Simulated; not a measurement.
The cluster C₇H₅⁺. The state is a singlet with charge 1. Geometry r2SCAN-D4/def2-SVP, basis def2-TZVP.

Cartesian coordinates in Å:
```
C 1.869 1.007 -1.258
C 0.670 1.016 -0.999
C 1.223 -1.771 1.208
C -0.696 1.144 -0.801
C -1.124 -0.694 0.831
C -1.523 0.376 0.025
C 0.150 -1.219 0.986
H 2.927 0.983 -1.474
H -2.584 0.639 0.042
H -1.910 -1.190 1.421
H 2.177 -2.244 1.391
H -1.179 1.953 -1.371
```

| run | HOMO (eV) | LUMO (eV) |
| --- | --- | --- |
| A | -11.93 | -9.87 |
| B | -11.73 | -9.93 |
| C | -11.56 | -9.74 |
| D | -12.61 | -9.35 |
| E | -12.82 | -9.23 |

B3LYP takes the VWN-RPA correlation. Another isomer (singlet) lies 2.02 eV lower at PBE0-D4/def2-TZVP; other spin states weren't run for this one.

Problem. The runs used B3LYP, BLYP, PBE, PBE0, r2SCAN. Estimate which is which.

Solution. A r2SCAN (0 % exact exchange); B PBE (0 % exact exchange); C BLYP (0 % exact exchange); D B3LYP (20 % exact exchange); E PBE0 (25 % exact exchange). Exact exchange lowers occupied and raises empty levels; among semilocal functionals meta-GGAs tend to open the gap a little, and such runs are hard to tell apart. The gap grows from 1.79 eV (PBE) to 3.58 eV (PBE0). The restricted singlet is unstable towards broken spin symmetry in Hartree–Fock (as tested in another run); at r2SCAN-D4/def2-TZVP, PBE-D4/def2-TZVP, BLYP-D4/def2-TZVP, B3LYP-D4/def2-TZVP and others this wasn't settled.

Wall times with 12 atoms in the input: BLYP-D4/def2-TZVP single point, 2.3 s; PBE-D4/def2-TZVP single point, 2.3 s; B3LYP-D4/def2-TZVP single point, 3 s; r2SCAN-D4/def2-TZVP single point, 3.6 s; PBE0-D4/def2-TZVP single point, 4 s. They ran on 4 threads of Arm Neoverse V2. This isn't a like-for-like benchmark. The hosts were shared, so the times are rough. The program was a development build.
